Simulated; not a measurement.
Reaction (formal exchange of groups at a B–Ge bond): `[CH3][GeH2][BH][AlH2]` + `CNCO` → `OC[BH][AlH2]` + `C[NH][GeH2][CH3]`

Gas-phase electronic energies from the program, PBE0-D4/def2-TZVP geometries. CBS: MP2 limit from def2 TZ/QZ plus the TZ coupled-cluster correction, frozen cores. DFT in def2-TZVPP. B3LYP here is the variant with VWN-RPA as its local correlation; programs differ in this. For Ge outer-core shells are correlated without core-valence functions, which leaves a few kJ/mol of doubt a bond. Scalar relativity is left out up to krypton. Each species was taken in one conformer, which may not be the lowest.

`[CH3][GeH2][BH][AlH2]`:

```xyz
12

C    -1.400    0.354   -1.864
Ge   -0.753   -0.450   -0.196
B     0.684    0.645    0.803
Al    2.192   -0.239    1.972
H    -1.759    1.366   -1.673
H    -2.215   -0.239   -2.280
H    -0.595    0.402   -2.598
H    -0.325   -1.909   -0.476
H    -1.931   -0.539    0.809
H     0.559    1.835    0.690
H     3.601   -0.598    1.318
H     1.942   -0.627    3.496
```

`CNCO`:

```xyz
11

C    -1.046    0.486    0.863
N     0.297    0.405    0.328
C     0.454   -0.592   -0.698
O     1.711   -0.482   -1.301
H    -1.082    1.243    1.648
H    -1.423   -0.460    1.284
H    -1.735    0.796    0.074
H     0.966    0.230    1.069
H    -0.365   -0.447   -1.419
H     0.395   -1.627   -0.330
H     1.828    0.448   -1.519
```

`OC[BH][AlH2]`:

```xyz
10

O    -0.583    2.055   -0.957
C    -0.684    0.748   -0.428
B     0.663    0.142    0.050
Al    0.895   -1.792    0.903
H    -1.456    2.350   -1.226
H    -1.388    0.707    0.425
H    -1.116    0.043   -1.164
H     1.642    0.830   -0.077
H     0.813   -2.018    2.479
H     1.216   -3.064   -0.004
```

`C[NH][GeH2][CH3]`:

Z-matrix (Å, degrees):
```
C
N 1 1.449
H 1 1.094 2 110.4
H 1 1.094 2 109.5 3 117.3
H 1 1.101 2 115.0 3 -121.9
Ge 2 1.841 1 118.7 3 -168.8
H 2 1.010 1 111.9 3 56.3
C 6 1.958 2 113.8 1 -56.9
H 6 1.542 2 106.2 1 63.2
H 6 1.540 2 106.2 1 -178.6
H 8 1.091 6 110.5 2 -61.8
H 8 1.092 6 110.3 2 178.2
H 8 1.091 6 110.4 2 58.4
```

Question: Is it downhill or uphill in electronic energy at CCSD(T)/CBS, and by how much? (An estimate is asked.)

Answer: the program gave: Downhill: ΔE = -30.8 kJ/mol.

Question: What do these levels give: PBE-D4, r2SCAN-D4, B3LYP-D4, ωB97X-V, ωB97M-V, B2PLYP, PBE, PBE0, HF/def2-TZVPP, SCS-MP2/def2-TZVPP, MP2/CBS(def2), CCSD/CBS(def2)? (Estimate.)

Answer: the program gave: PBE-D4 -25.9, r2SCAN-D4 -29.1, B3LYP-D4 -33.5, ωB97X-V -32.1, ωB97M-V -34.8, B2PLYP -34.0, PBE -24.9, PBE0 -25.5, HF/def2-TZVPP -33.3, SCS-MP2/def2-TZVPP -36.0, MP2/CBS(def2) -37.7, CCSD/CBS(def2) -31.2 kJ/mol.

Largest T1 diagnostic among the species: 0.012.

Wall times of runs on species here (10 to 13 atoms): PBE-D4/def2-TZVPP single point (4 runs), 2.9 to 3.4 s each; B3LYP-D4/def2-TZVPP single point (4 runs), 4.9 to 7 s each; wB97X-V/def2-TZVPP single point (4 runs), 9.5 to 12 s each; B97M-V/def2-TZVPP single point (3 runs), 11 to 12 s each; PBE0-D4/def2-TZVP relaxation (4 runs), 25 s to 1.8 min each; CCSD(T)/def2-TZVPP single point (4 runs), 90 s to 4.8 min each. They ran on 2 to 4 threads of Arm Neoverse V1 or Arm Neoverse V2. The hosts were shared, so the times are rough. The program was a development build.
